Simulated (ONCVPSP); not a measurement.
# gold (Au): ONCV pseudisation with PBE, scalar-relativistic reference atom.

gold (Au), optimised norm-conserving Vanderbilt (ONCV), made with ONCVPSP 4.0.1 (PBE, scalar-relativistic). Core [Kr] 4d10 4f14, reference 5s2 5p6 5d10 6s0.5 (charge +0.5). Waves: 5s+6s: rc 1.20 bohr, ncon 4, nbas 7, qcut 12.9 1/bohr, 2 projectors; 5p: rc 1.25 bohr, ncon 4, nbas 8, qcut 7.9 1/bohr, 2 projectors, debl 1.7 Ha; 5d: rc 1.70 bohr, ncon 3, nbas 8, qcut 9.2 1/bohr, 3 projectors, debl 0.9 Ha. Local part: polynomial inside 1.00 bohr (lpopt 5, dvloc0 6 Ha). Core correction: polynomial model core, fcfact 0.45.

Does this generation succeed?

No. ONCVPSP 4.0.1 stopped with "ERROR pspot: first pseudo wave function has node, program will stop": the optimised pseudo-wave of the first projector has a node, so the radial equation cannot be inverted for a potential. It happened in the s channel.

Cost: the ONCVPSP run behind this lasted 0.19 s of wall time on one thread (processor not recorded).
